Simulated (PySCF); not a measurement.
Compound: (H2Ga-mu-NHMe)2, C2H12Ga2N2.
Bonds: Ga1–N4, Ga1–N9, N4–C5, N4–Ga6, Ga6–N9, N9–C10. Hydrogens: H2, H3 on Ga1; H11 on N4; H12, H13, H14 on C5; H7, H8 on Ga6; H15 on N9; H16, H17, H18 on C10.

Method: PySCF, PBE0-D3(BJ)/def2-SVP geometry optimisation, gas phase; density fitting, grid level 1; the optimiser is geomeTRIC in internal coordinates, started from a GFN2-xTB structure with every atom displaced at random (about 0.03 Å).

The end geometry, which sets the zero of energy:
```
atom  x, y, z in Å
Ga1     1.0108    0.8764    0.8052
H2      1.0201    1.5819    2.2113
H3      2.1829    0.9117   -0.2426
N4     -0.7316    1.2806   -0.1331
C5     -0.6607    1.7308   -1.5228
Ga6    -1.4373   -0.5820    0.2095
H7     -1.5875   -1.3374   -1.1611
H8     -2.5199   -0.5206    1.3491
N9      0.3621   -1.0263    1.0136
C10     1.1448   -2.0728    0.3558
H11    -1.2677    1.9554    0.4123
H12    -0.1447    2.7007   -1.6180
H13    -1.6606    1.8267   -1.9778
H14    -0.0977    0.9988   -2.1204
H15     0.2595   -1.2526    2.0026
H16     1.2662   -1.8290   -0.7097
H17     0.6509   -3.0571    0.4143
H18     2.1541   -2.1683    0.7894
```

Question: These geometries come from the run, each turned onto the end geometry. Order them by energy, lowest first.
A.
```
atom  x, y, z in Å
Ga1     0.9570    0.9036    0.9160
H2      0.8073    1.5187    2.3553
H3      2.2246    1.0117   -0.0035
N4     -0.7219    1.2805   -0.1420
C5     -0.5624    1.5951   -1.5642
Ga6    -1.4854   -0.5336    0.3406
H7     -1.8251   -1.3359   -0.9680
H8     -2.4326   -0.3513    1.5799
N9      0.3559   -1.0280    0.9949
C10     1.1180   -1.9966    0.2046
H11    -1.2510    2.0215    0.3160
H12    -0.1900    2.6216   -1.7141
H13    -1.5093    1.4879   -2.1189
H14     0.1708    0.9126   -2.0135
H15     0.3181   -1.3418    1.9639
H16     1.1553   -1.6694   -0.8453
H17     0.6555   -2.9958    0.2207
H18     2.1590   -2.0839    0.5552
```
B.
```
atom  x, y, z in Å
Ga1     0.9821    0.8555    1.0164
H2      0.7884    1.5599    2.4112
H3      2.2071    1.0282    0.0455
N4     -0.6442    1.2967   -0.1096
C5     -0.4840    1.4741   -1.5684
Ga6    -1.4983   -0.4793    0.4096
H7     -1.8100   -1.3089   -0.8904
H8     -2.4627   -0.2888    1.6359
N9      0.3424   -1.0250    1.1041
C10     1.0426   -1.8850    0.1149
H11    -1.2744    2.0067    0.2504
H12    -0.3045    2.5303   -1.8258
H13    -1.3732    1.1416   -2.1208
H14     0.3934    0.9150   -1.9226
H15     0.3684   -1.5097    1.9994
H16     0.9842   -1.4291   -0.8834
H17     0.5738   -2.8786    0.0540
H18     2.1126   -1.9867    0.3573
```
C.
```
atom  x, y, z in Å
Ga1     0.9686    0.8964    0.8822
H2      0.8489    1.5283    2.3186
H3      2.2199    1.0197   -0.0623
N4     -0.7287    1.2900   -0.1346
C5     -0.5993    1.6313   -1.5511
Ga6    -1.4719   -0.5451    0.2929
H7     -1.7707   -1.3005   -1.0527
H8     -2.4385   -0.4216    1.5274
N9      0.3604   -1.0264    0.9835
C10     1.1404   -2.0273    0.2539
H11    -1.2689    2.0096    0.3440
H12    -0.0996    2.6034   -1.6978
H13    -1.5770    1.6658   -2.0595
H14     0.0114    0.8712   -2.0599
H15     0.2948   -1.3048    1.9626
H16     1.2221   -1.7348   -0.8034
H17     0.6660   -3.0217    0.2854
H18     2.1657   -2.1166    0.6486
```
D.
```
atom  x, y, z in Å
Ga1     0.9636    0.9051    0.9777
H2      0.7921    1.5688    2.3902
H3      2.2329    1.0211    0.0458
N4     -0.6955    1.2634   -0.1247
C5     -0.5169    1.5253   -1.5501
Ga6    -1.4956   -0.5101    0.3863
H7     -1.8342   -1.3489   -0.9021
H8     -2.4595   -0.2910    1.6123
N9      0.3543   -1.0259    1.0327
C10     1.0726   -1.9310    0.1405
H11    -1.2519    2.0159    0.2820
H12    -0.2659    2.5798   -1.7486
H13    -1.4081    1.2623   -2.1457
H14     0.3144    0.9180   -1.9500
H15     0.3414   -1.4048    1.9796
H16     1.0470   -1.5438   -0.8882
H17     0.6194   -2.9393    0.1158
H18     2.1335   -2.0481    0.4241
```
E.
```
atom  x, y, z in Å
Ga1     0.9830    0.9008    0.8762
H2      0.8997    1.5635    2.2996
H3      2.1967    1.0021   -0.1183
N4     -0.7309    1.2833   -0.1252
C5     -0.6067    1.6433   -1.5379
Ga6    -1.4641   -0.5552    0.2765
H7     -1.6978   -1.3220   -1.0765
H8     -2.4823   -0.4672    1.4713
N9      0.3658   -1.0199    1.0046
C10     1.1355   -2.0236    0.2717
H11    -1.2782    1.9980    0.3544
H12    -0.0573    2.5891   -1.6776
H13    -1.5899    1.7376   -2.0284
H14    -0.0518    0.8590   -2.0740
H15     0.2894   -1.2973    1.9830
H16     1.2174   -1.7295   -0.7849
H17     0.6544   -3.0159    0.2988
H18     2.1605   -2.1293    0.6648
```

Answer: E (0.003 eV), C (0.008 eV), A (0.019 eV), D (0.042 eV), B (0.153 eV).

In the order of the answer:

| step | E above end (eV) | largest force (eV/Å) | rms force component (eV/Å) | rms distance from end (Å) | rms bond change (Å) | bond most changed (Å) |
| --- | --- | --- | --- | --- | --- | --- |
| 11 | 0.003 | 0.05 | 0.016 | 0.115 | 0.001 | Ga6–N9 +0.003 |
| 8 | 0.008 | 0.10 | 0.026 | 0.148 | 0.002 | N4–Ga6 +0.004 |
| 6 | 0.019 | 0.17 | 0.040 | 0.220 | 0.002 | N4–Ga6 +0.005 |
| 3 | 0.042 | 0.33 | 0.081 | 0.314 | 0.004 | N4–Ga6 -0.009 |
| 1 | 0.153 | 1.12 | 0.256 | 0.372 | 0.012 | Ga1–N9 -0.033 |

The cost below is that of the whole optimisation. On one thread of an AMD EPYC 9R45, shared host, this took 4.2 min of wall time and 0.81 GiB of memory at its peak.
